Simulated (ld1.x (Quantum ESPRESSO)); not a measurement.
# PBE TM dataset for mercury, fully relativistic all-electron reference.

```json
{
 "Element": "Hg",
 "Generator": "ld1.x (Quantum ESPRESSO) 7.5",
 "Type": "norm-conserving Troullier–Martins (Kleinman–Bylander form)",
 "Functional": "PBE",
 "Relativity": "fully relativistic",
 "Frozen core": "[Kr] 4d10 4f14",
 "Valence charge": "20",
 "Reference configuration": "5s2 5p6 5d10 6s2 6p0",
 "Partial waves": "5s (bound): rc 1.10 bohr; 5d (bound): rc 1.65 bohr; 5p (bound): rc 1.80 bohr",
 "Local potential": "the p channel",
 "Core correction": "Bessel-smoothed model core, default radius (core density twice the valence density)"
}
```

Open shells are filled in proportion to 2j + 1 (rel_dist='average').

Occupied shells without a wave of their own: 6s. They enter only through the test configuration that unscreens the potential, and ld1.x also counts them in the model core charge.

Does this generation succeed?

No. ld1.x (Quantum ESPRESSO) 7.5 stopped with "run_pseudo: Errors in PS-KS equation": the pseudo-atom solver did not find the valence states with the expected number of nodes, which is the usual sign of a ghost state. Before that it printed "Warning: n=2, l=0 expected 1 nodes, found 2".

The calculation behind this lasted 1.6 s of wall time on one thread (processor not recorded).
